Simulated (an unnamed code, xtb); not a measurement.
Species: TeCl (charge +1, singlet). This is an excited singlet: at this geometry the triplet lies 1.00 eV lower at CCSD(T)/CBS(def2-TZVPPD,def2-QZVPPD). SMILES: Cl[Te+]

Atoms: Te1, Cl2. Bonds: Te1-Cl2.

Optimised bond lengths (Å) and angles (degrees) at several levels: GFN1-xTB with xtb; HF/def2-TZVP with the unnamed code; MP2/def2-TZVP with the unnamed code.

| coordinate | GFN1-xTB | HF/def2-TZVP | MP2/def2-TZVP |
|---|---|---|---|
| Te1-Cl2 | [?] | 2.207 | 2.220 |

Complete the blanks.


- Te1-Cl2, GFN1-xTB: 2.235
